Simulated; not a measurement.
Db+, configuration [Rn] 5f13 6d3 7s2 (not the ground configuration).

Method: scalar-relativistic Kohn-Sham, PBE, spin-polarised, spherical densities, finite nucleus; open shells are filled with parallel spins first (spin-orbit coupling, left out, can overturn this in heavy ions); Fermi nuclear charge, rms radius 5.96 fm (estimated from 0.836 A^(1/3) + 0.57 fm); computed with a radial shooting solver on a logarithmic mesh with Libxc functionals.

Energy parts (Ry):
| part | energy |
|---|---|
| total | -78894.3277 |
| kinetic | 99299.2115 |
| electron-nucleus | -205573.8998 |
| Hartree | 28585.6511 |
| exchange-correlation | -1205.2905 |

Orbitals (lengths in bohr, moments of r in powers of bohr; <r^-3> diverges for s and p1/2; r(max) is where P^2 peaks):
orbital  occ.  eigenvalue (Ry)      <r^2>  <r^-3>   <1/r>    r(max)
1s up       1        -11880.63  0.0001756       -   159.7  0.006214
1s down     1        -11880.63  0.0001756       -   159.7  0.006214
2s up       1        -2345.713   0.002575       -   37.73   0.03880
2s down     1        -2345.707   0.002575       -   37.73   0.03880
2p up       3        -1838.841   0.002515   85360   28.72   0.03476
2p down     3        -1838.836   0.002515   85360   28.72   0.03476
3s up       1        -617.4515    0.01660       -   13.66    0.1112
3s down     1        -617.4359    0.01660       -   13.66    0.1112
3p up       3        -480.7185    0.01901   21840   11.20    0.1176
3p down     3        -480.7014    0.01901   21840   11.20    0.1176
3d up       5        -385.8610    0.01607    2102   10.19   0.09689
3d down     5        -385.8454    0.01607    2102   10.19   0.09689
4s up       1        -170.1659    0.07467       -   5.990    0.2463
4s down     1        -170.1532    0.07467       -   5.990    0.2463
4p up       3        -125.7710    0.09123    6149   5.039    0.2703
4p down     3        -125.7603    0.09122    6149   5.039    0.2703
4d up       5        -89.61654    0.09840   552.7   4.532    0.2727
4d down     5        -89.60412    0.09839   552.7   4.532    0.2727
4f up       7        -54.27049    0.09103   128.9   4.187    0.2316
4f down     7        -54.25312    0.09101   128.9   4.187    0.2316
5s up       1        -41.67426     0.2968       -   2.804    0.4962
5s down     1        -41.62514     0.2967       -   2.805    0.4961
5p up       3        -27.20510     0.3890    1659   2.348    0.5603
5p down     3        -27.14793     0.3889    1660   2.348    0.5602
5d up       5        -14.47996     0.5132   128.0   1.988    0.6203
5d down     5        -14.41843     0.5127   128.1   1.989    0.6202
5f up       7         -2.81054     0.9212   18.62   1.488    0.7177
5f down     6         -2.73511     0.9113   18.74   1.493    0.7172
6s up       1         -7.15512      1.352       -   1.220     1.017
6s down     1         -7.06656      1.343       -   1.224     1.015
6p up       3         -3.62148      2.159   278.3  0.9373     1.237
6p down     3         -3.49975      2.139   283.2  0.9434     1.232
6d up       3         -0.93083      5.365   10.17  0.5937     1.721
6d down     0         -0.79242      5.708   9.914  0.5841     1.717
7s up       1         -1.07084      8.740       -  0.4510     2.463
7s down     1         -0.95787      9.326       -  0.4361     2.505

The highest occupied level is 6d up at -12.665 eV. Summed over all electrons, <r^2> = 73.00 bohr^2, which gives a Langevin (diamagnetic) susceptibility term of -57.8 x 10^-6 cm^3/mol. The electron density at the nucleus is 2.137e+07 e/bohr^3 (large components only). Spin moment in Bohr magnetons: 4.

Timing: the calculation behind this took 0.46 s of wall time on one thread (processor not recorded).
